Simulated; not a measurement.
The numbers below are computed, except where a source is named.
Lr3+, configuration [Rn] 5f11 6d2 7s1 (not the ground configuration). Level of theory: Dirac Kohn-Sham, PBE, spin-unpolarised, spherical densities, point nucleus; open shells are shared between the two j in proportion to 2j + 1 (a radial shooting solver on a logarithmic mesh with Libxc functionals).

Radial electron density D(r) = 4 pi r^2 rho(r):

| r (bohr) | D(r) (e/bohr) |
|---|---|
| 0.001959 | 89.43 |
| 0.002655 | 115.5 |
| 0.003628 | 142.4 |
| 0.004956 | 163.8 |
| 0.006716 | 172.8 |
| 0.009176 | 166.5 |
| 0.01244 | 152.5 |
| 0.01699 | 149.4 |
| 0.02321 | 172.6 |
| 0.03145 | 201.6 |
| 0.04297 | 195.9 |
| 0.05824 | 169.1 |
| 0.07956 | 185.5 |
| 0.1087 | 201.5 |
| 0.1473 | 150.3 |
| 0.2013 | 142.7 |
| 0.2727 | 147.0 |
| 0.3726 | 80.25 |
| 0.5091 | 57.06 |
| 0.6899 | 49.22 |
| 0.9425 | 28.74 |
| 1.277 | 15.57 |
| 1.745 | 6.510 |
| 2.384 | 2.159 |
| 3.231 | 0.5993 |
| 4.414 | 0.07820 |
| 5.982 | 0.003036 |

D(r) has 4 maxima, at r = 0.00688, 0.0355, 0.100, 0.242 bohr, and minima at 0.0153, 0.0621, 0.176 bohr, inside which lie 2.16, 10.69, 30.35 electrons.

The calculation behind this took 0.31 s (wall time) on one thread (processor not recorded).
